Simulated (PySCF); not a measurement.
**Electron correlation in At²⁺ (astatine, charge +2)**

Starting occupation: [Xe] 4f14 5d10 6s2 6p3, 6p3/2 with m_j = -1/2, +1/2, +3/2. Computed with PySCF 2.14 in x2c-TZVPall-2c, with X2C-1e with screened-nucleus spin-orbit coupling, Gaussian nucleus. Frozen: [Kr] 4d10 4f14; 23 electrons correlated; the 24 highest virtual spinors left out.

MP2 pair energies summed by pair of shells (mhartree):

```csv
pair,energy,share (%)
5d-5d,-246.44,42.3
5d-5p,-72.07,12.4
5d-6p,-69.47,11.9
5d-6s,-65.55,11.3
6p-6s,-28.92,5.0
5p-5p,-24.86,4.3
6p-6p,-18.50,3.2
5d-5s,-16.27,2.8
5p-5s,-10.21,1.8
5p-6s,-9.97,1.7
6s-6s,-8.59,1.5
5p-6p,-7.80,1.3
5s-5s,-2.07,0.4
5s-6s,-0.96,0.2
5s-6p,-0.85,0.1
```

Total MP2 correlation energy: -582.54 mhartree.

The GHF reference relaxed away from the jj start to a determinant that is no pure jj level (⟨S²⟩ = 2.64, ⟨J²⟩ = 3.77); the energies belong to that determinant.

This basis was not built for core-valence correlation, so the inner-shell part is incomplete.

The PySCF run behind this took 4 s of wall time on one thread of Arm Neoverse N1. The host was shared with other jobs. Work shared with other runs, such as the integrals, isn't counted.
